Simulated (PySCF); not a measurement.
## H2ThS, singlet: computed properties

Computed with B3LYP in PySCF with Th Stuttgart RSC 1997 with ECP60, S def2-SVP, H def2-SVP; scalar-relativistic core potentials, no spin–orbit coupling; density-fitted integrals.

The structure is a minimum.

Z-matrix (Å, degrees; charge 0 multiplicity 1):
```
Th
S  1 2.3949
H  1 2.0673 2 101.68
H  1 2.0673 2 101.68 3 103.72
```

- Point group: Cs
- Bond lengths: Th–H 2.067 Å (×2), Th–S 2.395 Å
- Bond angles: H–Th–H 100.7°, H–Th–S 101.7° (×2)
- Principal polarisabilities: 67.3, 77.7, 102.8 bohr³
- Dipole moment: 7.12 D
- Rotational symmetry number: 1
- Enthalpy at 298.15 K above 0 K: 12.99 kJ/mol
- Principal quadrupole moments (Buckingham, traceless) about the centre of mass: -6.63, -2.25, 8.89 D Å
- Heat capacity Cp at 298.15 K: 57.6 J/(mol K)
- Highest occupied level: -6.60 eV
- Rotational constants: 2.051, 0.102, 0.1008 cm⁻¹
- Zero-point energy: 28.0 kJ/mol
- Lowest empty level: -2.67 eV
- Entropy at 298.15 K and 1 bar: 293.4 J/(mol K)

Harmonic modes (masses in u: Th 232.038, S 31.972, H 1.008):
```tsv
symmetry	ω (cm⁻¹)	IR (km/mol)	μ (u)
a'	360	78.2	1.13
a''	386	6.3	1.04
a'	456	49.2	2.49
a'	493	183	1.44
a''	1473	534	1.01
a'	1517	344	1.01
```

Charges (e):
```tsv
atom	Mulliken	Löwdin	polar tensor	Mayer order to Th1
Th1	0.47	-0.35	1.56	–
S2	-0.19	0.49	-0.73	2.61
H3,4	-0.14	-0.07	-0.41	0.97
```

Mulliken populations on Th1 (electrons outside its core potential): s 4.63, p 12.24, d 12.18, f 0.48.

Outer orbital energies (eV). occupied: -23.99, -23.89, -16.34, -7.78, -7.53, -6.99, -6.71, -6.60; empty: -2.67, -2.01, -1.94, -1.69.

Formally Th is in oxidation state +4, with 0 electrons left for the f, d and s shells; the Mulliken f population is 0.48.

Stability towards spin polarisation was not tested. Other isomers or separated fragments may lie lower. With an element this heavy the missing spin–orbit coupling can shift these numbers.

The final relaxation and frequency run took roughly 4 core-minutes on a shared host.
